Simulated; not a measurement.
System: InCl$_{2}$, charge 1, multiplicity 1. 
Geometry from a B3LYP-D3(BJ)/def2-TZVP optimisation:
SMILES: [In+]([Cl])[Cl]
```xyz
3

In     0.0000     0.0000     0.0000
Cl     0.0000     0.0000     2.2242
Cl     0.0000     0.0000    -2.2242
```
Charge +1, spin multiplicity 1.

Property: vertical ionisation energy (to the doublet state of charge +2; each state is the SCF solution reached for its spin), in eV. Cores are frozen in the correlated levels unless marked. Open shells are spin-unrestricted. Spin-orbit coupling is left out. Frozen are the shells of the preceding noble gas and the d and f shells that filled before the atom's block. Past Kr the def2 sets carry scalar-relativistic core potentials. 

| level | program | vertical ionisation energy (eV) |
|---|---|---|
| SVWN5/def2-TZVPD | unnamed code | ? |
| PBE/def2-TZVPD | unnamed code | 16.94 |
| r2SCAN/def2-TZVPD | unnamed code | 17.14 |
| B3LYP/def2-TZVPD | unnamed code | ? |
| PBE0/def2-TZVPD | unnamed code | 17.36 |
| BHLYP/def2-TZVPD | unnamed code | 17.59 |
| CAM-B3LYP/def2-TZVPD | unnamed code | ? |
| wB97M-V/def2-TZVPD | unnamed code | 17.78 |
| wB97X-V/def2-TZVPD | unnamed code | 17.81 |
| CCSD/def2-SVPD | unnamed code | 17.61 |
| CCSD/def2-TZVPPD | unnamed code | 17.55 |

Task: What belongs in the gaps?

Result: 
- SVWN5/def2-TZVPD, vertical ionisation energy (eV): 17.19
- B3LYP/def2-TZVPD, vertical ionisation energy (eV): 17.30
- CAM-B3LYP/def2-TZVPD, vertical ionisation energy (eV): 17.69
